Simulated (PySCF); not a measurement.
**Checking a proposed structure**

A compound C8H16N2 gives the data below (simulated from a calculation) and was assigned the structure `C=CN(C)N1CCCCC1`.

$^{13}$C{$^{1}$H} NMR (computed): δ 141.4 (C), 140.8 (CH), 38.9 (CH), 38.5 (CH2), 23.0 (CH3, 2C), 15.7 (CH3), 15.4 (CH3).

$^{1}$H NMR (300 MHz, computed): δ 6.20 (d, 1H), 2.46 (m, 1H), 2.26 (q, 2H), 1.71 (s, 3H), 1.14 (t, 3H), 1.12 (d, 6H).

Single conformer, no relativistic terms, averaged over atoms made equivalent by symmetry, fast rotation or ring inversion, isolated molecule. GFN2-xTB structure; GIAO PBE0/pcSseg-1 shieldings; PySCF 2.14.

Scale: $^{1}$H and $^{13}$C against TMS (reference shieldings calculated alike).

(1) Compare with the shifts computed for the proposed structure, pairing carbons in order of shift.

(2) Which isomer fits?

Results:

(1) Structure with atom numbers: `[CH2:1]=[CH:2][N:3]([CH3:4])[N:5]1[CH2:6][CH2:7][CH2:8][CH2:9][CH2:10]1`. Each H is labelled by its parent atom.

| atom | computed for proposal | given list | difference |
| --- | --- | --- | --- |
| C2 | 151.6 | 141.4 | +10.2 |
| C1 | 81.7 | 140.8 | -59.1 |
| C6 | 55.1 | 38.9 | +16.2 |
| C10 | 55.1 | 38.5 | +16.6 |
| C7 | 31.0 | 23.0 | +8.0 |
| C9 | 31.0 | 23.0 | +8.0 |
| C8 | 28.5 | 15.7 | +12.8 |
| C4 | 27.5 | 15.4 | +12.1 |

The rms difference is 23.9 ppm and the largest -59.1 ppm at C1 (β carbon of an enol-ether or enamine type C=C). The proposal also would give 6 carbon signals, not 7. The carbon types in order of shift don't match either: CH, CH2, CH2, CH2, CH2, CH2, CH2, CH3 for the proposal against C, CH, CH, CH2, CH3, CH3, CH3, CH3 in the data. The proposal doesn't fit.

(2) SMILES CC/C(C)=N/N=C/C(C)C.

- Carbon types of the structure: 1 × C, 2 × CH, 1 × CH2, 4 × CH3, which accounts for all hydrogens.
- δC 141.4, 140.8: C=N carbon.
- δC 38.9: sp3 CH; aliphatic region, no heteroatom directly attached.
- δC 38.5: sp3 CH2; a saturated carbon with 2 carbon neighbours and no heteroatom attached.
- δC 23.0, 15.7, 15.4: methyl carbon; aliphatic region, no heteroatom directly attached.

Other isomers checked: C=C/C(CC(C)(C)C)=N/N (rms 29.5 ppm); CCNN=C1CCCCC1 (rms 32.7 ppm).

This is the structure that produced the data.

Shifts are as computed. Against solution values, carbons near 30 ppm lie about +3 ppm off and those near 130 ppm about +5 ppm. Of 1211 compounds with measured shifts, 218 miss one by over three times the rms of a fit or turn the order of signals round; such compounds aren't used in these exercises. No couplings were computed; multiplicities are counted from neighbouring protons, with m where these are inequivalent, close in shift, in a saturated or five-membered ring or joined by F or P, and br s for small geminal =CH2 splittings.

Run times: 4 timed runs behind this (PBE0/pcSseg-1 NMR shielding; inputs of 26 atoms) took 75 s to 3.4 min of wall time each, on one thread of Arm Neoverse V1 (where recorded). Some hosts were shared with other jobs, which can slow a run.
